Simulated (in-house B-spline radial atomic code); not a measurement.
Radial electron density of the einsteinium ion Es³⁺, [Rn] 5f10. Method: Dirac-Kohn-Sham LDA PW92, spherical fractional occupations, Fermi nucleus of rms radius 5.85048 fm. Calculated with a radial B-spline atomic code at the basis-set limit.

Columns: r (bohr), 4πr²n(r) (electrons per bohr), bar.

```
0.000202    3.915 #
0.000251    5.415 #
0.000313    7.449 ##
0.000389     10.1 ##
0.000484    13.61 ###
0.000602    18.17 ####
0.000748    24.03 #####
0.000931    31.55 #######
 0.00116    41.06 #########
 0.00144    52.55 ############
 0.00179    66.41 ###############
 0.00223    82.63 ###################
 0.00277    100.3 #######################
 0.00345      119 ###########################
 0.00429    136.4 ###############################
 0.00533    150.6 ##################################
 0.00663    159.2 ####################################
 0.00825    160.3 ####################################
  0.0103    154.2 ###################################
  0.0128      145 #################################
  0.0159    139.4 ###############################
  0.0198    144.7 #################################
  0.0246    162.8 #####################################
  0.0306    185.1 ##########################################
   0.038    195.1 ############################################
  0.0473    183.4 #########################################
  0.0588    163.3 #####################################
  0.0732      162 #####################################
   0.091    183.4 #########################################
   0.113      191 ###########################################
   0.141    158.9 ####################################
   0.175    126.4 #############################
   0.218    133.3 ##############################
   0.271    142.5 ################################
   0.337    109.1 #########################
   0.419    65.61 ###############
   0.521     50.8 ###########
   0.649    47.85 ###########
   0.807    37.16 ########
       1    25.22 ######
    1.25    16.75 ####
    1.55    10.34 ##
    1.93    4.954 #
     2.4    1.695 
    2.99   0.3771 
    3.72  0.05121 
    4.62 0.003953 
    5.75 0.0001518
```

On this grid the curve has 4 maxima, near 0.00825, 0.038, 0.113, 0.271 bohr.

The 5f7/2 radial function P(r) = rR(r), positive near the nucleus, with its small component Q(r) (sign convention: Q ≈ (P' + κP/r)/2c):

```tsv
r (bohr)	P	Q
0.0198	0.002174	-0.0001846
0.0306	0.009464	-0.0007814
0.0473	0.03655	-0.002908
0.0732	0.1187	-0.009017
0.113	0.2966	-0.02141
0.175	0.5083	-0.03543
0.271	0.4367	-0.03397
0.419	-0.1727	-0.009895
0.649	-0.8797	0.01379
1	-0.9814	0.01618
1.55	-0.6057	0.008036
2.4	-0.2334	0.00241
3.72	-0.04746	0.000402
5.75	-0.00347	2.555e-05
```

Timing: the calculation behind this took 4.3 s (wall time) on one thread (processor not recorded).
